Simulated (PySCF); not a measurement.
HS₂, charge -1, singlet, geometry from GFN2-xTB (a state made from the parent by changing its charge) (in this run its highest filled SCF level lies above zero, so its values depend strongly on the basis, on diffuse functions most of all); PBE/def2-SVP run with PySCF.

Input for PySCF:
```python
from pyscf import gto, scf, dft

mol = gto.M(
    atom='''
S     0.94876560   -0.46405471   -0.02036612
S    -0.84298599    0.49843737    0.01866237
H    -1.69247382   -0.55012270    0.02725995
''',
    basis='def2-svp',
    charge=-1,
    verbose=4,
)

mf = dft.RKS(mol)
mf.xc = 'pbe'
mf.grids.level = 0
mf.kernel()
mf.analyze()
```

### Question
Write the output that PySCF gives for this input, abridged.

### Answer

```
PySCF version 2.14.0

[INPUT] verbose = 4
[INPUT] num. atoms = 3
[INPUT] num. electrons = 34
[INPUT] charge = -1
[INPUT] spin (= nelec alpha-beta = 2S) = 0
[INPUT] symmetry False subgroup None
[INPUT] Mole.unit = angstrom
[INPUT] Symbol           X                Y                Z      unit          X                Y                Z       unit  Magmom
[INPUT]  1 S      0.948765600000  -0.464054710000  -0.020366120000 AA    1.792907140409  -0.876936308714  -0.038486389020 Bohr   0.0
[INPUT]  2 S     -0.842985990000   0.498437370000   0.018662370000 AA   -1.593012647945   0.941910119549   0.035266768135 Bohr   0.0
[INPUT]  3 H     -1.692473820000  -0.550122700000   0.027259950000 AA   -3.198311992796  -1.039581237906   0.051513839669 Bohr   0.0

nuclear repulsion = 76.0707399301236
number of shells = 19
number of NR pGTOs = 79
number of NR cGTOs = 41
basis = def2-svp
ecp = {}

******** <class 'pyscf.dft.rks.RKS'> ********
method = RKS
initial guess = minao
damping factor = 0
level_shift factor = 0
DIIS = <class 'pyscf.scf.diis.CDIIS'>
diis_start_cycle = 1
diis_space = 8
diis_damp = 0
SCF conv_tol = 1e-09
SCF conv_tol_grad = None
SCF max_cycles = 50
direct_scf = True
direct_scf_tol = 1e-13
XC library pyscf.dft.libxc version 7.1.2
    S. Lehtola, C. Steigemann, M. J. T. Oliveira, and M. A. L. Marques,  SoftwareX 7, 1–5 (2018)
XC functionals = pbe
    J. P. Perdew, K. Burke, and M. Ernzerhof,  Phys. Rev. Lett. 77, 3865 (1996)
    J. P. Perdew, K. Burke, and M. Ernzerhof,  Phys. Rev. Lett. 78, 1396 (1997)
    J. P. Perdew, K. Burke, and M. Ernzerhof,  Phys. Rev. Lett. 77, 3865 (1996)
    J. P. Perdew, K. Burke, and M. Ernzerhof,  Phys. Rev. Lett. 78, 1396 (1997)
radial grids:
    Treutler-Ahlrichs [JCP 102, 346 (1995); DOI:10.1063/1.469408] (M4) radial grids

becke partition: Becke, JCP 88, 2547 (1988); DOI:10.1063/1.454033
pruning grids: <function nwchem_prune>
grids dens level: 0
symmetrized grids: False
atomic radii adjust function: <function treutler_atomic_radii_adjust>
small_rho_cutoff = 0
Set gradient conv threshold to 3.16228e-05
Initial guess from minao.
tot grids = 3872
init E= -796.34416626218
  HOMO = -0.221789132950525  LUMO = -0.0784399594179632  gap/eV = 3.90073
cycle= 1 E= -796.254818867091  delta_E= 0.0893  |g|= 0.389  |ddm|= 1.91
  HOMO = 0.183966940943417  LUMO = 0.217181759066458  gap/eV = 0.90382
cycle= 2 E= -796.184427231628  delta_E= 0.0704  |g|= 0.573  |ddm|= 2.28
  HOMO = 0.107021456011306  LUMO = 0.225949450081662  gap/eV = 3.23620
cycle= 3 E= -796.302718847056  delta_E= -0.118  |g|= 0.132  |ddm|= 1.71
  HOMO = 0.100982907448033  LUMO = 0.21101293266431  gap/eV = 2.99407
cycle= 4 E= -796.308558341667  delta_E= -0.00584  |g|= 0.0378  |ddm|= 0.26
  HOMO = 0.101567241423175  LUMO = 0.210666477553971  gap/eV = 2.96874
cycle= 5 E= -796.308953148218  delta_E= -0.000395  |g|= 0.0124  |ddm|= 0.0666
  HOMO = 0.101759659329774  LUMO = 0.211387142130549  gap/eV = 2.98312
cycle= 6 E= -796.309006207393  delta_E= -5.31e-05  |g|= 0.0018  |ddm|= 0.0187
  HOMO = 0.101724234237591  LUMO = 0.211475028997531  gap/eV = 2.98647
cycle= 7 E= -796.309007339418  delta_E= -1.13e-06  |g|= 0.000312  |ddm|= 0.00332
  HOMO = 0.101728519747311  LUMO = 0.211494355338255  gap/eV = 2.98688
cycle= 8 E= -796.309007369223  delta_E= -2.98e-08  |g|= 8.52e-05  |ddm|= 0.000552
  HOMO = 0.101728463014703  LUMO = 0.211486032012898  gap/eV = 2.98666
cycle= 9 E= -796.309007371715  delta_E= -2.49e-09  |g|= 1.26e-05  |ddm|= 0.000136
  HOMO = 0.10172847925649  LUMO = 0.211486884176969  gap/eV = 2.98668
cycle= 10 E= -796.309007371775  delta_E= -5.93e-11  |g|= 1.82e-06  |ddm|= 2.59e-05
  HOMO = 0.101728352852458  LUMO = 0.211486679080984  gap/eV = 2.98668
Extra cycle  E= -796.309007371773  delta_E= 1.59e-12  |g|= 2.19e-06  |ddm|= 6.65e-06
converged SCF energy = -796.309007371773
**** SCF Summaries ****
Total Energy =                        -796.309007371773077
Nuclear Repulsion Energy =              76.070739930123580
One-electron Energy =                -1260.892700709685641
Two-electron Energy =                  388.512953407788984
Two-electron Coulomb Energy =          440.095228713289998
DFT Exchange-Correlation Energy =      -51.582275305501014
HOMO-LUMO gap [eV] =                     2.986676183913505
**** MO energy ****
MO #1   energy= -87.7884929004152  occ= 2
MO #2   energy= -87.7006878351735  occ= 2
MO #3   energy= -7.44730132904371  occ= 2
MO #4   energy= -7.36051868990188  occ= 2
MO #5   energy= -5.4798835928471   occ= 2
MO #6   energy= -5.47562156302212  occ= 2
MO #7   energy= -5.46693829954906  occ= 2
MO #8   energy= -5.39724197257827  occ= 2
MO #9   energy= -5.38320258183504  occ= 2
MO #10  energy= -5.3817113669406   occ= 2
MO #11  energy= -0.460503927046775 occ= 2
MO #12  energy= -0.292432944930208 occ= 2
MO #13  energy= -0.138284167557687 occ= 2
MO #14  energy= -0.0607903244317836 occ= 2
MO #15  energy= -0.023383575635108 occ= 2
MO #16  energy= 0.0692269169274655 occ= 2
MO #17  energy= 0.101728352852458  occ= 2
MO #18  energy= 0.211486679080984  occ= 0
MO #19  energy= 0.221102446314815  occ= 0
MO #20  energy= 0.513842305727229  occ= 0
MO #21  energy= 0.562645729355661  occ= 0
MO #22  energy= 0.642558497794415  occ= 0
MO #23  energy= 0.698883942272747  occ= 0
MO #24  energy= 0.738215874255484  occ= 0
MO #25  energy= 0.739160051983715  occ= 0
 ** Mulliken pop on meta-lowdin orthogonal AOs  **
 ** Mulliken pop  **
 ** Mulliken atomic charges  **
charge of    0S =     -0.77197
charge of    1S =     -0.23517
charge of    2H =      0.00714

WARN: System has nonzero charge -1; the dipole moment is origin-dependent.
Location of origin: [0. 0. 0.]

Dipole moment(X, Y, Z, Debye): -2.28144,  0.39712,  0.04447
```
